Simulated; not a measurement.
Start from `C[Si](C)(C)[Al]([F])[Cl]` and change one atom or group to get `C[Si](C)(C)O`.

PBE0-D4/def2-TZVP geometries, multiplicity 1. Each molecule was computed in one conformer, which needn't be the lowest.

| property | `C[Si](C)(C)[Al]([F])[Cl]` |
| --- | --- |
| HOMO energy (ωB97M-V/def2-TZVPP) / eV | -9.54 |
| size of the dipole moment (ωB97M-V/def2-TZVPP) / D | 3.14 |
| LUMO energy (PBE/def2-TZVPP) / eV | -2.05 |
| HOMO–LUMO gap (ωB97M-V/def2-TZVPP) / eV | 9.87 |
| LUMO energy (B3LYP/def2-TZVPP) / eV | -1.49 |
| HOMO–LUMO gap (PBE/def2-TZVPP) / eV | 4.39 |

What does the change do to each property? (An estimate is asked.)

The program gave:
```json
{"property": "HOMO energy (ωB97M-V/def2-TZVPP) / eV", "`C[Si](C)(C)O`": "-10.28", "shift": "-0.74"}
{"property": "size of the dipole moment (ωB97M-V/def2-TZVPP) / D", "`C[Si](C)(C)O`": "1.29", "shift": "-1.85"}
{"property": "LUMO energy (PBE/def2-TZVPP) / eV", "`C[Si](C)(C)O`": "-0.08", "shift": "1.97"}
{"property": "HOMO–LUMO gap (ωB97M-V/def2-TZVPP) / eV", "`C[Si](C)(C)O`": "12.36", "shift": "2.49"}
{"property": "LUMO energy (B3LYP/def2-TZVPP) / eV", "`C[Si](C)(C)O`": "0.37", "shift": "1.86"}
{"property": "HOMO–LUMO gap (PBE/def2-TZVPP) / eV", "`C[Si](C)(C)O`": "6.45", "shift": "2.06"}
```

With PBE0 the HOMO falls by 0.42 eV and the LUMO rises by 2.04 eV, so the gap widens by about 2.46 eV. PBE moves the HOMO by -0.10 eV and ωB97M-V by -0.74 eV. Dipoles are sizes alone; their direction can turn.

B3LYP here is the variant with VWN-RPA as its local correlation; programs differ in this.

Positive LUMOs are unbound, so they and the gaps depend on the basis.

Wall times of runs on species here (15 to 16 atoms): PBE0-D4/def2-TZVPP single point (2 runs), 3.9 to 9 s each on 2 threads, plus one NVIDIA H100 GPU for one of the runs; PBE0-D4/def2-TZVP vibrational analysis (2 runs), 2 to 2.3 min each on one NVIDIA H100 GPU, with 2 threads. The processor wasn't recorded. Some GPUs were shared, so the times are rough. The program was a development build.
